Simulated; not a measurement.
Reactions of `[F][Cd][Cl]`.

Calculated with an electronic-structure code (gas phase, PBE0-D4/def2-TZVP geometries, no zero-point term in ΔE). CCSD(T)/CBS is the MP2 limit (def2-TZVPP, def2-QZVPP) plus CCSD(T) − MP2 in def2-TZVPP, frozen cores. This one scheme is used for every species, atoms too. DFT in def2-TZVPP. Open shells (•) are unrestricted, without spin–orbit coupling. Spin–orbit coupling would lower the free atoms: a little for Cl, F. def2 core potentials past Kr. Bonds to Cd are less sure, by a few kJ/mol each and by 10 to 20 or more in all where they break to atoms, as the def2 sets lack core-valence functions. Each species was taken in one conformer, which may not be the lowest.

```tsv
reaction	B97M-V (kJ/mol)	PBE-D4 (kJ/mol)	B2PLYP (kJ/mol)	CCSD(T)/CBS(def2) (kJ/mol)
`[F][Cd][Cl]` + HCl → `[Cl][Cd][Cl]` + H–F	-78	-78	-83	-90
`[F][Cd][Cl]` + H–F → `[F][Cd][F]` + HCl	79	80	85	93
`[F][Cd][Cl]` + CH₃SH → `C[S][Cd][F]` + HCl	37	24	34	34
`[F][Cd][Cl]` + H₂O → `[OH][Cd][Cl]` + H–F	35	28	28	27
`[F][Cd][Cl]` + CH₃SH → `C[S][Cd][Cl]` + H–F	-37	-50	-45	-53
`[F][Cd][Cl]` + H₂S → `[SH][Cd][Cl]` + H–F	-49	-59	-57	-65
`[F][Cd][Cl]` + NH₃ → `[NH2][Cd][Cl]` + H–F	54	39	41	38
`[F][Cd][Cl]` → Cd (atom) + Cl• + F•	615	632	588	623
`[F][Cd][Cl]` + H₂O → `[OH][Cd][F]` + HCl	112	105	110	117
`[F][Cd][Cl]` + H₂S → `[F][Cd][SH]` + HCl	25	16	22	22
```

Largest T1 diagnostic: 0.018, for `[F][Cd][F]`.

Wall-clock times of runs on species here (2 to 7 atoms): PBE-D4/def2-TZVPP single point (16 runs), 0.2 to 5 s each; PBE0-D4/def2-TZVP vibrational analysis (16 runs), 0.8 s to 3.4 min each. They ran on 2 to 4 threads of various AMD EPYC, Arm Neoverse and Intel Xeon processors (where recorded). Some hosts were shared with other jobs. The program was a development build.
